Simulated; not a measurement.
The numbers below are computed, except where a source is named.
Co3+, configuration [Ne] 3s2 3p5.75 3d6.25 (fractional occupations, a model configuration). Level of theory: scalar-relativistic Kohn-Sham, revPBE, spin-polarised, spherical densities, point nucleus; open shells are filled with parallel spins first (a radial shooting solver on a logarithmic mesh with Libxc functionals).

Radial electron density D(r) = 4 pi r^2 rho(r):

```
   r/bohr * D(r) (the largest magnitude, 36.7, reaches the edge; | marks zero)
 0.004858 |    *
 0.005477 |     *
 0.006176 |      *
 0.006963 |        *
 0.007851 |          *
 0.008852 |            *
 0.009981 |               *
  0.01125 |                 *
  0.01269 |                     *
  0.01431 |                        *
  0.01613 |                            *
  0.01819 |                                *
   0.0205 |                                   *
  0.02312 |                                       *
  0.02607 |                                          *
  0.02939 |                                             *
  0.03314 |                                               *
  0.03736 |                                                *
  0.04212 |                                                *
   0.0475 |                                               *
  0.05355 |                                             *
  0.06038 |                                          *
  0.06808 |                                        *
  0.07676 |                                      *
  0.08724 |                                     *
  0.09836 |                                      *
   0.1109 |                                         *
    0.125 |                                             *
    0.141 |                                                 *
    0.159 |                                                     *
   0.1792 |                                                      *
   0.2021 |                                                    *
   0.2278 |                                                *
   0.2569 |                                         *
   0.2896 |                                  *
   0.3266 |                           *
   0.3682 |                      *
   0.4151 |                     *
   0.4681 |                      *
   0.5278 |                        *
    0.595 |                          *
   0.6709 |                          *
   0.7564 |                         *
   0.8529 |                      *
   0.9616 |                 *
    1.084 |            *
    1.222 |        *
    1.378 |     *
    1.554 |   *
    1.752 | *
    1.976 |*
    2.228 |*
    2.511 *
    2.832 *
    3.193 *
      3.6 *
```

D(r) has 3 maxima, at r = 0.0392, 0.179, 0.655 bohr, and minima at 0.0852, 0.418 bohr, inside which lie 2.11, 10.73 electrons.

The calculation behind this took 0.19 s of wall time on one thread (processor not recorded).
